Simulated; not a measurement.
Results of a calculation; reference values are marked as such.
The nickel ion Ni18+, 10 electrons, occupied as [Ne]. Code: a radial shooting solver on a logarithmic mesh with Libxc functionals. Model: non-relativistic Kohn-Sham, PBE, spin-polarised, spherical densities, point nucleus.

Normalised radial functions P(r) = r R(r), r in bohr:

| r | 2p |
|---|---|
| 0.001787 | 0.0021 |
| 0.001999 | 0.0026 |
| 0.002236 | 0.0032 |
| 0.002501 | 0.0040 |
| 0.002775 | 0.0049 |
| 0.003104 | 0.0061 |
| 0.003472 | 0.0076 |
| 0.003883 | 0.0094 |
| 0.004343 | 0.0117 |
| 0.004858 | 0.0145 |
| 0.005434 | 0.0180 |
| 0.006029 | 0.0220 |
| 0.006744 | 0.0273 |
| 0.007543 | 0.0338 |
| 0.008437 | 0.0417 |
| 0.009437 | 0.0515 |
| 0.01056 | 0.0634 |
| 0.01181 | 0.0779 |
| 0.0131 | 0.0943 |
| 0.01465 | 0.1154 |
| 0.01639 | 0.1410 |
| 0.01833 | 0.1718 |
| 0.0205 | 0.2086 |
| 0.02293 | 0.2524 |
| 0.02565 | 0.3043 |
| 0.02846 | 0.3606 |
| 0.03184 | 0.4310 |
| 0.03561 | 0.5125 |
| 0.03983 | 0.6058 |
| 0.04455 | 0.7116 |
| 0.04983 | 0.8299 |
| 0.05574 | 0.9603 |
| 0.06185 | 1.0911 |
| 0.06917 | 1.2404 |
| 0.07737 | 1.3953 |
| 0.08654 | 1.5513 |
| 0.0968 | 1.7025 |
| 0.1083 | 1.8421 |
| 0.1211 | 1.9620 |
| 0.1344 | 2.0482 |
| 0.1503 | 2.1058 |
| 0.1681 | 2.1198 |
| 0.188 | 2.0845 |
| 0.2103 | 1.9975 |
| 0.2352 | 1.8603 |
| 0.2631 | 1.6785 |
| 0.292 | 1.4787 |
| 0.3266 | 1.2426 |
| 0.3653 | 1.0004 |
| 0.4086 | 0.7678 |
| 0.457 | 0.5588 |
| 0.5111 | 0.3832 |
| 0.5717 | 0.2457 |
| 0.6344 | 0.1521 |
| 0.7096 | 0.0837 |
| 0.7936 | 0.0419 |
| 0.8877 | 0.0189 |
| 0.9929 | 0.0076 |
| 1.111 | 0.0027 |
| 1.242 | 0.0008 |
| 1.378 | 0.0002 |
| 1.542 | 0.0001 |
| 1.724 | 0.0000 |
| 1.929 | 0.0000 |

2p: eigenvalue -1489.3 eV, 0 radial nodes, <r> = 0.212 bohr, 90 % of the charge inside 0.345 bohr.

Timing: the calculation behind this took 0.12 s of wall time on one thread (processor not recorded).
